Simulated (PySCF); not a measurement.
**Correlation energy of Ge⁺ (germanium, charge +1)**

[Ar] 3d10 4s2 5s1, 2S determinant (an excited configuration). Computed with PySCF 2.14 in aug-cc-pwCVTZ-PP with ECP10MDF (8s7p6d4f1g, 96 functions), with scalar relativity through the core potential. Frozen: 3s2 3p6 3d10; 3 electrons correlated.

```json
{"level": "CCSD", "correlation energy (mhartree)": "-49.80"}
{"level": "(T)", "correlation energy (mhartree)": "-0.91"}
{"level": "CCSD(T)", "correlation energy (mhartree)": "-50.71"}
```

Diagnostics: T1 = 0.015, D1 = 0.0372, largest double amplitude 0.094.

Task: Is a single reference adequate?

Result: Mostly. T1 lies below 0.03, but a double amplitude of this size points to a near-degeneracy that CCSD handles and MP2 describes poorly.
